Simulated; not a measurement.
Calculated with an electronic-structure code (gas phase, PBE0-D4/def2-TZVP geometries, no zero-point term in ΔE). CBS: MP2 limit from def2 TZ/QZ plus the TZ coupled-cluster correction, frozen cores. DFT in def2-TZVPP. For Ge outer-core shells are correlated without core-valence functions, which leaves a few kJ/mol of doubt a bond. Scalar relativity is left out up to krypton. Each species was taken in one conformer, which may not be the lowest.

Reaction (redistribution): `C=[C](C)[GeH2][F]` + `BO[SiH2]S[SiH3]` → `BO[SiH2][GeH2][F]` + `C=C(C)S[SiH3]`

```
             level  ΔE (kJ/mol)
            B2PLYP         96.9
               PBE         84.6
SCS-MP2/def2-TZVPP        104.0
SCS-MP2/def2-QZVPP        104.4
```

What does CCSD(T)/CBS give? (Best estimate.)

Computed: +102.7 kJ/mol. The listed levels differ from it by -5.8, -18.1, 1.3, 1.7 kJ/mol.

Largest T1 diagnostic among the species: 0.013.

From PBE to PBE0 (25 % exact exchange), in def2-TZVPP and without D4, ΔE moves by +7.2 kJ/mol.

CCSD(T)/CBS has its own doubt, a few kJ/mol and more with outer-core shells, so smaller differences from it don't rank the levels.

Wall-clock times of runs on species here (11 to 13 atoms): PBE0-D4/def2-TZVPP single point (4 runs), 3.7 to 4.7 s each; CCSD(T)/def2-TZVPP single point (4 runs), 4 to 6.1 min each. They ran on 4 threads of Arm Neoverse V1. The hosts were shared, and the program was a development build.
